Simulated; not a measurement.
Reaction (ligand exchange at the Si–C bond): `BC[SiH2]O` + `[NH2][AlH2]` → `O[SiH2][NH][AlH2]` + `BC`

Gas-phase electronic energies from the program, PBE0-D4/def2-TZVP geometries. CCSD(T)/CBS is the MP2 limit (def2-TZVPP, def2-QZVPP) plus CCSD(T) − MP2 in def2-TZVPP, frozen cores. This one scheme is used for every species. Functionals use def2-TZVPP. Each species was taken in one conformer, which may not be the lowest.

| level | ΔE (kJ/mol) |
| --- | --- |
| LDA (SPW92) | -45.9 |
| revPBE-D4 | -46.2 |
| r2SCAN-D4 | -52.5 |
| BHLYP-D4 | -61.1 |
| CAM-B3LYP-D4 | -57.2 |
| PBE0 | -49.7 |
| r2SCAN0 | -54.6 |
| HF/def2-SVP | -67.8 |

(1) What does CCSD(T)/CBS give? (Estimate.)

Largest T1 diagnostic among the species: 0.012.

## Answers

(1) The calculation gave: -55.0 kJ/mol. The listed levels differ from it by 9.1, 8.8, 2.5, -6.1, -2.2, 5.3, 0.4, -12.8 kJ/mol.

From BLYP to BHLYP (50 % exact exchange), in def2-TZVPP and without D4, ΔE moves by −8.2 kJ/mol. Leaving LDA and LC-ωPBE aside and taking each functional with its dispersion term where it has one, the values, not all of them listed here, spread over 15.3 kJ/mol, from BHLYP-D4 to PBE-D4. In def2-TZVPP, CCSD(T) changes the Hartree–Fock value by +11.7 kJ/mol (the triples alone add +1.6 kJ/mol) and MP2 changes it by +11.2 kJ/mol.

CCSD(T)/CBS has its own doubt, a few kJ/mol and more with outer-core shells, so smaller differences from it don't rank the levels.

Wall-clock times of runs on species here (6 to 11 atoms): revPBE-D4/def2-TZVPP single point (4 runs), 1.2 to 2.3 s each; LC-wPBE/def2-TZVPP single point (4 runs), 1.5 to 3 s each; MP2/def2-QZVPP single point (2 runs), 22 s each; PBE0-D4/def2-TZVP vibrational analysis (4 runs), 38 s to 2.3 min each. They ran on 2 threads of AMD EPYC 7B13 (where recorded). Some hosts were shared, and the program was a development build.
